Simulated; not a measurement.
The same group exchange along the group F, Cl, Br, I.

Calculated with an electronic-structure code (gas phase, PBE0-D4/def2-TZVP geometries, no zero-point term in ΔE). CBS: MP2 limit from def2 TZ/QZ plus the TZ coupled-cluster correction, frozen cores. Functionals use def2-TZVPP. Elements past krypton have def2 core potentials. For Br, I outer-core shells are correlated without core-valence functions, which leaves a few kJ/mol of doubt a bond. Scalar relativity is left out up to krypton. Each species was taken in one conformer, which may not be the lowest.

```csv
reaction,PBE-D4 (kJ/mol),PBE0-D4 (kJ/mol)
`CC(F)[SiH3]` + `OC(O)[SiH3]` → `OC(O)([SiH3])[SiH3]` + `CCF`,6,7
`CC([SiH3])Cl` + `OC(O)[SiH3]` → `OC(O)([SiH3])[SiH3]` + `CCCl`,15,19
`CC([SiH3])Br` + `OC(O)[SiH3]` → `OC(O)([SiH3])[SiH3]` + `CCBr`,18,22
`CC([SiH3])I` + `OC(O)[SiH3]` → `OC(O)([SiH3])[SiH3]` + `CCI`,21,25
```

Task: Give the CCSD(T)/CBS values in the same order. (Best estimate.)

Result: Computed: 8, 21, 25, 29 kJ/mol.

Largest T1 diagnostic: 0.013, for `OC(O)([SiH3])[SiH3]`.

Wall times of runs on species here: PBE0-D4/def2-TZVP vibrational analysis (9 runs), 30 s to 3.2 min each. They ran on 2 to 4 threads of various Arm Neoverse and Intel Xeon processors (where recorded). Some shared hosts; development build.
